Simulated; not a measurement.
Atom: lead atom, Pb, net charge 0, triplet state.

Property: ionisation energy (to the doublet state of charge +1; each state is the SCF solution reached for its spin), in eV. Valence correlation only, unless marked. UHF or UKS for open shells. Spin-orbit coupling is left out. The frozen core is the preceding noble-gas configuration, with the filled d and f shells of earlier blocks. In def2 rows, elements after Kr have scalar-relativistic effective core potentials. CBS marks a two-point X^-3 extrapolation of the correlation energy; Hartree-Fock from the larger set.

CCSD(T)/CBS(def2-TZVPPD,def2-QZVPPD) gives 6.92 eV.

Question: Another calculation gave 7.01 eV. Which level was it?
(A) SVWN5/def2-TZVPD
(B) B3LYP/def2-TZVPD
(C) B2PLYP/def2-TZVPD

Answer: B, B3LYP/def2-TZVPD. The others give 7.16 (SVWN5), 6.88 (B2PLYP) eV.
